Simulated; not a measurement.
The numbers below are computed, except where a source is named.
Po42+, 42 electrons, occupied as [Kr] 4d6.

Level of theory: scalar-relativistic Kohn-Sham, exchange-only LDA, spin-polarised, spherical densities, point nucleus; open shells are filled with parallel spins first (spin-orbit coupling, left out, can overturn this in heavy ions) (a radial shooting solver on a logarithmic mesh with Libxc functionals).

Energy parts (hartree):
part                   energy
total             -21053.3149
kinetic            24131.5813
electron-nucleus  -49622.5851
Hartree             4745.0991
exchange            -307.4101

Orbitals (lengths in bohr, moments of r in powers of bohr; r(max) is where P^2 peaks):
orbital  occ.  eigenvalue (hartree)      <r>    r(max)
1s up       1             -3495.966  0.01554  0.009478
1s down     1             -3495.957  0.01554  0.009478
2s up       1             -688.8219  0.06539   0.05527
2s down     1             -688.6342  0.06538   0.05526
2p up       3             -597.9746  0.05968   0.04624
2p down     3             -597.8131  0.05968   0.04623
3s up       1             -219.0934   0.1675    0.1554
3s down     1             -218.9636   0.1674    0.1554
3p up       3             -193.1484   0.1694    0.1558
3p down     3             -193.0098   0.1693    0.1558
3d up       5             -167.9923   0.1532    0.1267
3d down     5             -167.8182   0.1531    0.1268
4s up       1             -96.61462   0.3424    0.3345
4s down     1             -96.17679   0.3425    0.3344
4p up       3             -87.21183   0.3565    0.3485
4p down     3             -86.78107   0.3567    0.3484
4d up       5             -77.33708   0.3559    0.3435
4d down     1             -76.90491   0.3562    0.3434
5s up       0             -53.79624   0.5959    0.6094
5s down     0             -53.57332   0.5974    0.6106
5p up       0             -49.62084   0.6231    0.6397
5p down     0             -49.41600   0.6249    0.6412

The highest occupied level is 4d down at -2092.7 eV. The density falls to 0.001 e/bohr^3 at r = 0.98 bohr. Spin moment in Bohr magnetons: 4. Summed over all electrons, <r^2> = 2.570 bohr^2, which gives a Langevin (diamagnetic) susceptibility term of -2.04 x 10^-6 cm^3/mol.

Time and hardware: the calculation behind this took 0.21 s on one thread (processor not recorded).
